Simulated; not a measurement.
Reactions of C3H7NOSi, SMILES `C=NC([SiH3])=CO`.

Isolated molecules relaxed with PBE0-D4/def2-TZVP; ΔE leaves out vibrations. CCSD(T)/CBS adds triple-zeta CCSD(T) − MP2 to the extrapolated MP2 energy (def2 sets, frozen cores). This one scheme is used for every species. Double bonds are as drawn, so ΔE can hold a change between cis and trans. Functionals use def2-TZVPP. Each species was taken in one conformer, which may not be the lowest.

```tsv
reaction	ωB97X-V (eV)	ωB97M-V (eV)	B2PLYP (eV)
`C=N/C([SiH3])=C\O` + H₂ → `O/C=C/[SiH3]` + `C=N`	-0.78	-0.80	-0.82
`C=N/C([SiH3])=C\O` + NH₃ → `N/C([SiH3])=C\O` + `C=N`	-0.02	-0.02	0.02
`C=N/C([SiH3])=C\O` → `C[SiH2]C1N=CO1`	-0.40	-0.33	-0.19
`C=N/C([SiH3])=C\O` → `C=C1O[Si]1(C)N`	-2.33	-2.41	-2.31
`C=N/C([SiH3])=C\O` → `N=CC(O)=C[SiH3]`	-0.46	-0.49	-0.49
`C=N/C([SiH3])=C\O` → `C=CN([SiH3])C=O`	-1.64	-1.62	-1.64
`C=N/C([SiH3])=C\O` → `COC1=N[SiH]1C`	-0.68	-0.68	-0.59
`C=N/C([SiH3])=C\O` + HCl → `C=N/C([SiH3])=C\Cl` + H₂O	-0.06	-0.08	-0.10
`C=N/C([SiH3])=C\O` → `C=C1O[SiH2]C1N`	-1.32	-1.32	-1.17
`C=N/C([SiH3])=C\O` + H–F → `C=N/C([SiH3])=C\F` + H₂O	0.08	0.08	0.09
```

Give the CCSD(T)/CBS values in the same order. (Estimate.)

The program gave: -0.78, 0.03, -0.25, -2.36, -0.50, -1.58, -0.58, -0.16, -1.25, 0.13 eV.

Largest T1 diagnostic: 0.015, for `C=CN([SiH3])C=O`.

Wall-clock times of runs on species here (2 to 13 atoms): B97M-V/def2-TZVPP single point (10 runs), 0.15 to 28 s each; CCSD(T)/def2-TZVPP single point (17 runs), 0.1 s to 25 min each. They ran on 2 to 4 threads of various AMD EPYC, Arm Neoverse and Intel Xeon processors (where recorded). Some hosts were shared with other jobs. The program was a development build.
